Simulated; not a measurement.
A geometry optimisation was started from the structure below. [BH(OH)]+, start shape: bent 120.

```xyz
4

B      0.6087     0.0000    -0.3919
H      1.6282     0.0000     0.1967
O     -0.7211     0.0000     0.3758
H     -1.5157     0.0000    -0.1806
```
Charge +1, spin multiplicity 1.

Q: Describe the outcome of relaxing it with frozen-core CCSD(T)/def2-TZVP, restricted.

A: After 11 energy evaluations the energy has fallen by 60.3 kcal/mol and the intended bonds are there, in a shape that is linear. The end point (C∞v): minimum.

Final geometry:
```xyz
4

B      0.5578     0.0000     0.0201
H      1.7315     0.0000     0.0622
O     -0.6602     0.0000    -0.0236
H     -1.6290     0.0000    -0.0586
```

Bonds are judged by distance (1.2 times the sum of covalent radii, 1.32 for bridging hydrogen, 1.5 where pieces are held stiffly; atoms across a flat four-ring of two O, N, S or halogen bridges, and doubly bridged s-block atoms, are not joined).
